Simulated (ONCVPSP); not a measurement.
Building the ONCV potential for O (Z = 8) (PBEsol, scalar-relativistic).

```json
{"Element": "O", "Generator": "ONCVPSP 4.0.1", "Type": "optimised norm-conserving Vanderbilt (ONCV)", "Functional": "PBEsol", "Relativity": "scalar-relativistic", "Frozen core": "[He]", "Valence charge": "6", "Reference configuration": "2s1.75 2p4.25", "Partial waves": "2s: rc 0.80 bohr, ncon 5, nbas 8, qcut 9.5 1/bohr, 2 projectors, debl 3 Ha; 2p: rc 1.60 bohr, ncon 4, nbas 7, qcut 10.8 1/bohr, 2 projectors, debl 1.1 Ha; d scattering state at 0.27 Ha: rc 1.35 bohr, ncon 4, nbas 8, qcut 6.9 1/bohr, 2 projectors, debl 2.2 Ha", "Local potential": "polynomial inside 0.70 bohr (lpopt 4, dvloc0 -1 Ha)", "Core correction": "none"}
```

All-electron outer shells of the reference configuration (PBEsol, scalar-relativistic, ld1.x):

```json
{"shell": "1s", "level (eV)": "-512.95", "outermost node (bohr)": "–", "outermost maximum (bohr)": "0.13"}
{"shell": "2s", "level (eV)": "-23.93", "outermost node (bohr)": "0.28", "outermost maximum (bohr)": "0.87"}
{"shell": "2p", "level (eV)": "-9.08", "outermost node (bohr)": "–", "outermost maximum (bohr)": "0.82"}
```

Results:

```json
{
 "Cutoffs needed": "42 Ha and 83 Ha (the cutoffs (Ha) at which the residual kinetic energy of the hardest occupied pseudo-wave falls to 1 and 0.1 mHa per electron)",
 "Ghost test": "no bound ghost flagged; no localised positive-energy state flagged",
 "Largest excitation error": "+2180 meV (all-electron minus pseudo) for 2s2 2p0, out of 4 test configurations"
}
```

Generation and tests took about 2.2 s on one core of a shared server CPU.
